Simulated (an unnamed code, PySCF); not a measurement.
The pair A = NH3 (SMILES N) (first 4 atoms), B = CH2O (SMILES C=O); geometry from B3LYP-D3(BJ)/def2-TZVP.
(charge 0, multiplicity 1):
```xyz
8

N     -0.0569     0.1645     0.1511
H     -0.8000    -0.0116    -0.5152
H      0.8146     0.1683    -0.3662
H     -0.0285    -0.6229     0.7931
C     -0.3497     0.1254     3.3663
O     -0.1921    -1.0232     3.0434
H     -0.4792     0.4104     4.4281
H     -0.3706     0.9347     2.6163
```

Cores are frozen in the correlated methods. CBS: X⁻³ extrapolation of the correlation energy, Hartree–Fock from the larger set.

The values were computed with the unnamed code (Gaussian orbitals); PySCF for the dispersion terms.

The monomers are drawn apart, rigid, along the line of their centres of mass. Counterpoise-corrected interaction energies (kcal/mol):

```csv
level,R = 4.060 Å,R = 4.977 Å
PBE/def2-TZVPPD,-1.6740,-0.7056
PBE-D3(BJ)/def2-TZVPPD,-2.0122,-0.8240
wB97M-V/def2-TZVPPD,-1.8959,-0.8243
"MP2/CBS(aug-cc-pVDZ, aug-cc-pVTZ) + ΔCCSD(T)/aug-cc-pVDZ",-1.8999,-0.8022
```

Task: R is the distance of the centres of mass. Find the local exponent m of E ∝ R⁻ᵐ between the two points.

Result: 
m = ln(E₁/E₂)/ln(R₂/R₁): PBE/def2-TZVPPD 4.2; PBE-D3(BJ)/def2-TZVPPD 4.4; wB97M-V/def2-TZVPPD 4.1; MP2/CBS(aug-cc-pVDZ, aug-cc-pVTZ) + ΔCCSD(T)/aug-cc-pVDZ 4.2. For scale, two fixed dipoles give m = 3, dipole and quadrupole 4, quadrupoles 5, and dispersion or dipole-induced dipole 6 at long range; at these distances several terms mix, and what is left of overlap and damping shifts m, so it need not match one of them.

The unnamed code is a quantum-chemistry and plane-wave program.
